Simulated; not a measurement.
Reactions of C₂H₆O₃Si (`O=CC(O)[SiH2]O`).

Program: an electronic-structure code. Geometries: PBE0-D4/def2-TZVP. ΔE: electronic, gas phase. CCSD(T)/CBS is the MP2 limit (def2-TZVPP, def2-QZVPP) plus CCSD(T) − MP2 in def2-TZVPP, frozen cores. This one scheme is used for every species. Functionals use def2-TZVPP. B3LYP here is the variant with VWN-RPA as its local correlation; programs differ in this. For Se outer-core shells are correlated without core-valence functions, which leaves a few kJ/mol of doubt a bond. Scalar relativity is left out up to krypton. Each species was taken in one conformer, which may not be the lowest.

| reaction | CCSD(T)/CBS(def2) (kJ/mol) |
| --- | --- |
| `O=CC(O)[SiH2]O` + `CO[SiH](O)Cl` → `O[SiH2][SiH](O)Cl` + `COC(O)C=O` | 172 |
| `O=CC(O)[SiH2]O` + H–F → `O[SiH2]F` + `O=CCO` | -153 |
| `O=CC(O)[SiH2]O` + `C[O][AlH][NH2]` → `[NH2][AlH][SiH2]O` + `COC(O)C=O` | 182 |
| `O=CC(O)[SiH2]O` + `O[SiH](Cl)CF` → `O[SiH2]C[SiH](O)Cl` + `O=CC(O)F` | ? |
| `O=CC(O)[SiH2]O` + `COCS` → `COC[SiH2]O` + `O=CC(O)S` | 19 |
| `O=CC(O)[SiH2]O` + `CBO` → `CBOC=O` + `OC[SiH2]O` | ? |
| `O=CC(O)[SiH2]O` + `CN[SiH2]Cl` → `CN([SiH2]O)[SiH2]Cl` + `O=CCO` | -67 |
| `O=CC(O)[SiH2]O` + `C1CO1` → `O=CC1CO1` + `OC[SiH2]O` | ? |
| `O=CC(O)[SiH2]O` + `[SiH3][SiH2]S` → `O[SiH2]S[SiH2][SiH3]` + `O=CCO` | -76 |
| `O=CC(O)[SiH2]O` + `C[SeH]` → `C[Se][SiH2]O` + `O=CCO` | -66 |

(1) Fill in the missing values. (Estimate.)

Largest T1 diagnostic: 0.015, for `CBOC=O`.

## Answers

(1) The calculation gave: `O=CC(O)[SiH2]O` + `O[SiH](Cl)CF` → `O[SiH2]C[SiH](O)Cl` + `O=CC(O)F`: -91.1 kJ/mol; `O=CC(O)[SiH2]O` + `CBO` → `CBOC=O` + `OC[SiH2]O`: +22.6 kJ/mol; `O=CC(O)[SiH2]O` + `C1CO1` → `O=CC1CO1` + `OC[SiH2]O`: +20.2 kJ/mol.

Wall-clock times of runs on species here (2 to 14 atoms): PBE0-D4/def2-TZVPP single point (26 runs), 0.15 to 8 s each on 2 to 4 threads, plus one NVIDIA H100 GPU for 2 of the runs; PBE0-D4/def2-TZVP vibrational analysis (15 runs), 1.2 s to 3 min each on 2 to 4 threads. They ran on various AMD EPYC, Arm Neoverse and Intel Xeon processors (where recorded). Some hosts and some GPUs were shared with other jobs. The program was a development build.
